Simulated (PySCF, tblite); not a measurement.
Species: allyl acetate, C5H8O2.
Bonds: C1–C2 (double), C2–C3, C3–O4, O4–C5, C5–C6, C5–O7 (double). Hydrogens: H8, H9 on C1; H10 on C2; H11, H12 on C3; H13, H14, H15 on C6.

Computed with GFN2-xTB (tblite), gas phase: Langevin dynamics at 400 K from the optimised GFN2-xTB geometry, time step 0.5 fs, friction 0.01 fs⁻¹, 2000 steps. Over the second half of the run the saved frames average 407 K.

Frame at 250 fs, instantaneous temperature 311 K:
```
atom  x, y, z in Å
C1      2.388    0.274   -0.915
C2      1.212   -0.339   -0.965
C3      0.434   -0.679    0.258
O4     -0.939   -0.589   -0.181
C5     -1.724    0.458    0.332
C6     -2.911    0.467   -0.610
O7     -1.414    1.127    1.233
H8      2.743    0.558    0.091
H9      3.100    0.381   -1.708
H10     0.868   -0.761   -1.889
H11     0.587   -0.035    1.074
H12     0.618   -1.730    0.565
H13    -3.552   -0.365   -0.260
H14    -2.580    0.388   -1.701
H15    -3.389    1.434   -0.594
```

Frame at 425 fs, instantaneous temperature 396 K:
```
atom  x, y, z in Å
C1      2.502    0.756   -0.312
C2      1.460    0.001   -0.726
C3      0.471   -0.508    0.343
O4     -0.812   -0.834   -0.176
C5     -1.795   -0.132    0.360
C6     -3.130   -0.463   -0.335
O7     -1.665    0.658    1.279
H8      2.570    1.118    0.700
H9      3.150    1.262   -0.992
H10     1.255   -0.271   -1.705
H11     0.460    0.208    1.178
H12     0.713   -1.568    0.745
H13    -3.324    0.276   -1.089
H14    -3.974   -0.396    0.438
H15    -3.164   -1.376   -0.957
```

Frame at 625 fs, instantaneous temperature 524 K:
```
atom  x, y, z in Å
C1      1.552    2.003    0.045
C2      0.917    1.060   -0.612
C3      0.558   -0.345   -0.084
O4     -0.776   -0.582   -0.332
C5     -1.702   -0.039    0.453
C6     -3.082   -0.261   -0.256
O7     -1.486    0.458    1.510
H8      1.829    2.064    1.067
H9      1.599    3.046   -0.404
H10     0.595    1.266   -1.598
H11     0.858   -0.297    1.063
H12     1.093   -1.093   -0.588
H13    -3.248   -1.275   -0.575
H14    -3.136    0.453   -1.116
H15    -3.939   -0.086    0.366
```

Frame at 800 fs, instantaneous temperature 395 K:
```
atom  x, y, z in Å
C1      1.468    1.194    1.355
C2      1.310    0.701    0.145
C3      0.698   -0.605   -0.040
O4     -0.608   -0.667   -0.556
C5     -1.603   -0.140    0.147
C6     -2.891   -0.390   -0.570
O7     -1.535    0.532    1.132
H8      1.256    0.570    2.169
H9      1.855    2.134    1.667
H10     1.780    1.168   -0.710
H11     0.788   -1.180    0.915
H12     1.322   -1.121   -0.787
H13    -3.073    0.591   -0.965
H14    -3.603   -0.485    0.185
H15    -2.878   -1.178   -1.222
```

Frame at 1000 fs, instantaneous temperature 457 K:
```
atom  x, y, z in Å
C1      1.756    1.560    1.373
C2      1.684    0.585    0.507
C3      0.828   -0.615    0.494
O4     -0.242   -0.474   -0.503
C5     -1.415   -0.074   -0.002
C6     -2.378    0.056   -1.151
O7     -1.696   -0.042    1.151
H8      1.480    1.481    2.418
H9      2.474    2.324    1.134
H10     2.188    0.671   -0.423
H11     0.247   -0.755    1.416
H12     1.403   -1.495    0.220
H13    -1.819    0.478   -1.937
H14    -3.164    0.779   -0.717
H15    -2.820   -0.882   -1.351
```

Q: What do single points at PBE0/pcSseg-1 (PySCF, gas phase) give on these frames?

A: 
```csv
t (fs),GFN2-xTB E above start (eV),DFT E above lowest frame (eV),HOMO (eV),LUMO (eV),dipole (D)
250,0.55,0.00,-7.76,0.00,1.67
425,0.59,0.09,-7.72,-0.40,1.85
625,0.60,0.12,-7.84,0.02,1.80
800,0.62,0.20,-7.31,-0.16,1.64
1000,0.51,0.03,-7.87,-0.29,1.78
```

The two levels order the frames alike by energy but for pairs within 0.08 eV at one level; measured from each level's lowest frame they differ by 0.09 eV at most. The HOMO–LUMO gap runs from 7.15 to 7.86 eV. These are instantaneous structures, not minima.

Q: And the isotropic GIAO shieldings (ppm) from the same runs?

A: 
```csv
atom,250 fs,425 fs,625 fs,800 fs,1000 fs,mean,range
C1,62.2,58.3,59.3,46.2,62.7,57.7,16.5
C2,38.7,36.1,43.6,52.9,44.0,43.1,16.8
C3,119.8,112.5,119.8,117.8,122.5,118.5,10.0
O4,97.7,116.5,135.0,138.8,106.9,119.0,41.1
C5,17.1,10.1,17.9,10.8,12.4,13.7,7.8
C6,160.1,159.6,161.1,167.2,160.7,161.7,7.6
O7,-72.1,-99.0,-100.9,-100.9,-88.1,-92.2,28.8
H8,26.1,25.9,26.2,26.2,25.9,26.1,0.3
H9,26.2,26.2,25.5,25.8,26.4,26.0,0.9
H10,25.5,25.6,26.0,25.6,25.8,25.7,0.5
H11,27.0,25.0,25.0,26.7,25.2,25.8,2.0
H12,27.2,25.8,28.2,27.1,28.0,27.3,2.4
H13,28.7,29.7,29.7,29.9,30.3,29.7,1.6
H14,27.9,28.3,29.0,31.2,28.4,29.0,3.3
H15,30.1,29.0,30.4,31.5,29.8,30.2,2.5
```

Wall-clock times with 15 atoms in the input: PBE0/pcSseg-1 NMR shielding in PySCF (5 runs), 39 to 43 s each. They ran on one thread (processor not recorded). Each time covers all that its run computed.
